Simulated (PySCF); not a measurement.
## Po²⁺ (polonium, charge +2): MN15 calculation

Configuration: [Xe] 4f14 5d10 6s2 6p2, high-spin 3P determinant. All numbers are calculated (PySCF 2.14, scalar relativity by spin-free X2C-1e, in x2c-QZVPPall).

```
Total energy                                                  : -22212.14 hartree
One-electron energy                                           : -30261.51 hartree
Hartree (Coulomb) energy                                      : 8476.51 hartree
Exchange-correlation energy                                   : -427.14 hartree
⟨S²⟩                                                          : 2.0022
⟨L²⟩                                                          : 2.006
Sum of ⟨r⟩                                                    : 44.37 bohr
Sum of ⟨r²⟩                                                   : 52.07 bohr²
Traceless quadrupole moment −½Σ⟨3z² − r²⟩ along its main axis : 2.56 e·bohr²
Langevin diamagnetic susceptibility                           : -41.2 ×10⁻⁶ cm³/mol
Time after the integrals                                      : 22 s of wall time on 1 thread of Neoverse-V2 (shared host)
```

| shell | electrons | mean orbital energy (hartree) | spread (hartree) | rms radius, mean of both spins (bohr) |
| --- | --- | --- | --- | --- |
| 1s α | 1 | -3421.32631 | 0 | 0.0175 |
| 1s β | 1 | -3421.32619 | 0 | 0.0175 |
| 2s α | 1 | -613.84788 | 0 | 0.0707 |
| 2s β | 1 | -613.84400 | 0 | 0.0707 |
| 2p α | 3 | -528.10375 | 0.00328 | 0.0652 |
| 2p β | 3 | -528.10246 | 0.00306 | 0.0652 |
| 3s β | 1 | -148.48895 | 0 | 0.181 |
| 3s α | 1 | -148.48895 | 0 | 0.181 |
| 3p β | 3 | -124.30518 | 0.00543 | 0.184 |
| 3p α | 3 | -124.30515 | 0.00533 | 0.184 |
| 3d β | 5 | -98.71146 | 0.00477 | 0.168 |
| 3d α | 5 | -98.71098 | 0.00563 | 0.168 |
| 4s β | 1 | -34.60660 | 0 | 0.397 |
| 4s α | 1 | -34.60659 | 0 | 0.397 |
| 4p α | 3 | -26.72076 | 0.00883 | 0.424 |
| 4p β | 3 | -26.71937 | 0.01059 | 0.424 |
| 4d α | 5 | -17.43013 | 0.01030 | 0.448 |
| 4d β | 5 | -17.42986 | 0.01035 | 0.448 |
| 4f β | 7 | -7.20540 | 0.01118 | 0.469 |
| 4f α | 7 | -7.20536 | 0.01123 | 0.469 |
| 5s α | 1 | -7.14758 | 0 | 0.857 |
| 5s β | 1 | -7.14489 | 0 | 0.857 |
| 5p α | 3 | -4.75168 | 0.01638 | 0.977 |
| 5p β | 3 | -4.74612 | 0.02349 | 0.977 |
| 5d α | 5 | -2.00541 | 0.02013 | 1.25 |
| 5d β | 5 | -1.99245 | 0.03045 | 1.25 |
| 6s α | 1 | -1.37399 | 0 | 2.09 |
| 6s β | 1 | -1.29416 | 0 | 2.09 |
| 6p α | 2 | -0.87817 | 0 | 2.59 |

Spin-orbit coupling is strong in this species (close to jj coupling), so the high-spin LS determinant is a model state, not a physical level.

Densities and radii are taken from the X2C orbitals without a picture-change correction, which distorts them close to the nucleus.
